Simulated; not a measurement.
Relaxation of a periodic cell of 34 atoms, B₁₆HCN₁₆ (surface hBN monolayer, adsorbate CH), to a largest force component of 0.03 eV/Å in at most 60 steps.

All numbers below come from DFT PBE-D3(BJ), scalar-relativistic, plane waves, PAW. Settings: cutoff 420 eV, k mesh 1x1x1, gaussian smearing 0.05 eV, spin collinear.

```xyz
34
Lattice="10.0400 0.0000 0.0000 -5.0200 8.6949 0.0000 0.0000 0.0000 13.0000" Properties=species:S:1:pos:R:3
B 0.000 0.000 1.000
N 1.255 0.725 1.000
B -1.255 2.174 1.000
N 0.000 2.898 1.000
B -2.510 4.347 1.000
N -1.255 5.072 1.000
B -3.765 6.521 1.000
N -2.510 7.246 1.000
B 2.510 0.000 1.000
N 3.765 0.725 1.000
B 1.255 2.174 1.000
N 2.510 2.898 1.000
B 0.000 4.347 1.000
N 1.255 5.072 1.000
B -1.255 6.521 1.000
N 0.000 7.246 1.000
B 5.020 0.000 1.000
N 6.275 0.725 1.000
B 3.765 2.174 1.000
N 5.020 2.898 1.000
B 2.510 4.347 1.000
N 3.765 5.072 1.000
B 1.255 6.521 1.000
N 2.510 7.246 1.000
B 7.530 0.000 1.000
N 8.785 0.725 1.000
B 6.275 2.174 1.000
N 7.530 2.898 1.000
B 5.020 4.347 1.000
N 6.275 5.072 1.000
B 3.765 6.521 1.000
N 5.020 7.246 1.000
C 5.647 4.710 2.460
H 5.438 7.487 1.920
```

Where does it end, and by what steps?

The forces met the threshold. Limits of this set-up: coarse k mesh, slab without dipole correction, a typed lattice constant that wasn't relaxed here. After 10 steps the energy has fallen by 3.680 eV; H34 moved furthest, 0.80 Å. Joined: B7–C33 (2.41 → 1.59 Å).

```json
{"step": "0", "energy less start (eV)": "0.0000", "largest force component (eV/Å)": "4.083", "accepted": "yes"}
{"step": "1", "energy less start (eV)": "-1.7375", "largest force component (eV/Å)": "2.097", "accepted": "yes"}
{"step": "2", "energy less start (eV)": "-2.5287", "largest force component (eV/Å)": "0.996", "accepted": "yes"}
{"step": "3", "energy less start (eV)": "-2.9863", "largest force component (eV/Å)": "0.868", "accepted": "yes"}
{"step": "4", "energy less start (eV)": "-3.5039", "largest force component (eV/Å)": "1.039", "accepted": "yes"}
{"step": "5", "energy less start (eV)": "-3.3630", "largest force component (eV/Å)": "3.657", "accepted": "no"}
{"step": "6", "energy less start (eV)": "-3.6364", "largest force component (eV/Å)": "0.490", "accepted": "yes"}
{"step": "7", "energy less start (eV)": "-3.6730", "largest force component (eV/Å)": "0.219", "accepted": "yes"}
{"step": "8", "energy less start (eV)": "-3.5657", "largest force component (eV/Å)": "1.022", "accepted": "no"}
{"step": "9", "energy less start (eV)": "-3.6795", "largest force component (eV/Å)": "0.072", "accepted": "yes"}
{"step": "10", "energy less start (eV)": "-3.6801", "largest force component (eV/Å)": "0.022", "accepted": "yes"}
```

```xyz
34
Lattice="10.0400 0.0000 0.0000 -5.0200 8.6949 0.0000 0.0000 0.0000 13.0000" Properties=species:S:1:pos:R:3
B -0.002 0.057 1.090
N 1.253 0.719 1.041
B -1.260 2.183 0.863
N 0.001 2.894 0.884
B -2.504 4.343 0.780
N -1.252 5.071 0.851
B -3.701 6.426 1.363
N -2.484 7.244 1.165
B 2.525 -0.024 1.074
N 3.766 0.712 0.987
B 1.260 2.177 0.964
N 2.510 2.890 1.008
B -0.001 4.346 0.878
N 1.254 5.064 0.918
B -1.252 6.522 0.976
N 0.005 7.239 0.923
B 5.021 -0.008 0.946
N 6.280 0.712 0.907
B 3.779 2.164 1.019
N 5.024 2.867 1.055
B 2.509 4.339 1.000
N 3.749 5.071 1.107
B 1.246 6.509 0.912
N 2.507 7.239 0.952
B 7.524 -0.005 0.929
N 8.786 0.725 0.941
B 6.264 2.165 0.917
N 7.526 2.891 0.805
B 5.066 4.339 1.251
N 6.258 5.095 0.580
B 3.708 6.479 1.123
N 4.988 7.270 1.468
C 6.144 5.092 2.206
H 4.910 7.321 2.497
```

Whether the end is a true minimum wasn't checked by a vibrational analysis.

Run time: 88 s on 2 threads of Intel(R) Xeon(R) Platinum 8488C (Sapphire Rapids), with other jobs on the host, peak memory 1.2 GiB.
